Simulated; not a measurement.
# Strength of the Sb–H bond: SbH(CH3)2 → Sb(CH3)2 + H

Species: SbH(CH3)2, singlet; Sb(CH3)2, doublet; H atom, doublet. 

Shapes, held fixed at every level: PBE0-D4/def2-TZVP. Programs: an electronic-structure code. The zero-point and thermal change to 298 K, harmonic and unscaled (PBE0-D4/def2-TZVP), is -15.1 kJ/mol.

```json
{"level": "HF/def2-TZVPP", "kind": "Hartree–Fock", "ΔH(298 K) (kJ/mol)": "+190.3", "less CCSD(T)/def2-TZVPP": "-88.6", "core time (sum over the molecules)": "–"}
{"level": "PBE-D4/def2-TZVPP", "kind": "GGA", "ΔH(298 K) (kJ/mol)": "+270.4", "less CCSD(T)/def2-TZVPP": "-8.5", "core time (sum over the molecules)": "14 s"}
{"level": "r2SCAN-D4/def2-TZVPP", "kind": "meta-GGA", "ΔH(298 K) (kJ/mol)": "+271.0", "less CCSD(T)/def2-TZVPP": "-7.9", "core time (sum over the molecules)": "26 s"}
{"level": "r2SCAN0-D4/def2-TZVPP", "kind": "global hybrid", "ΔH(298 K) (kJ/mol)": "+268.5", "less CCSD(T)/def2-TZVPP": "-10.4", "core time (sum over the molecules)": "33 s"}
{"level": "wB97M-V/def2-TZVPP", "kind": "range-separated hybrid", "ΔH(298 K) (kJ/mol)": "+277.0", "less CCSD(T)/def2-TZVPP": "-1.9", "core time (sum over the molecules)": "67 s"}
{"level": "B2PLYP/def2-TZVPP", "kind": "double hybrid", "ΔH(298 K) (kJ/mol)": "+274.1", "less CCSD(T)/def2-TZVPP": "-4.8", "core time (sum over the molecules)": "29 s"}
{"level": "CCSD(T)/def2-SVP", "kind": "coupled cluster or CI", "ΔH(298 K) (kJ/mol)": "+262.3", "less CCSD(T)/def2-TZVPP": "-16.6", "core time (sum over the molecules)": "46 s"}
{"level": "CCSD(T)/def2-TZVPP", "kind": "coupled cluster or CI", "ΔH(298 K) (kJ/mol)": "+278.9", "less CCSD(T)/def2-TZVPP": "0.0", "core time (sum over the molecules)": "17 min"}
```

The highest level, CCSD(T)/def2-TZVPP, gives ΔH(298 K) = +278.9 kJ/mol; the levels span +190.3 to +278.9. The column of differences is taken from that level and isn't an error. Hartree–Fock misses the correlation of the pair that is broken and comes out low. No measured value is set beside it here. Open shells run unrestricted unless RO is named. For atoms past krypton def2 sets carry core potentials with scalar relativity. Correlated rows may include outer-core shells of Sb, which these sets cover unevenly. Core time is wall time times threads, on shared x86 and Arm servers, and rough.

Time and hardware: 24 timed runs behind this (inputs of 9 to 11 atoms) took 1.9 s to 7 min of wall time each (median 5 s), on 2 to 4 threads of Intel Xeon Platinum 8488C (where recorded). For example: PBE-D4/def2-TZVPP single point (3 runs), 1.9 to 2.5 s each; r2SCAN0-D4/def2-TZVPP single point (3 runs), 3.3 to 6.5 s each; wB97M-V/def2-TZVPP single point (3 runs), 7 to 13 s each; CCSD(T)/def2-TZVPP single point (4 runs), 44 s to 7 min each. The times give a sense of scale, and aren't a controlled comparison. Some hosts were shared with other jobs. The program was a development build.
